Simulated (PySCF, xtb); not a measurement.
In(H)(Me)2(OH2) (C2H9InO), SMILES O.[CH3][InH][CH3] (of its parts, which are bonded in the computed structure), neutral, multiplicity 1.

xtb with GFN2-xTB at its own geometry gives an orbital gap of 4.57 eV and a dipole moment of 3.11 D.

Geometry: B3LYP-D3(BJ)/def2-SVP. The structure was generated by enumeration; whether it is a known compound was not checked. The def2 effective core potentials stand for the cores of In; spin–orbit coupling is left out.

Question: What does PySCF with CAM-B3LYP/def2-TZVP give? (Estimate from the structure and the level; the computed values follow.)

Answer: gap 8.21 eV (levels -8.05 and 0.16 eV), dipole 3.11 D.
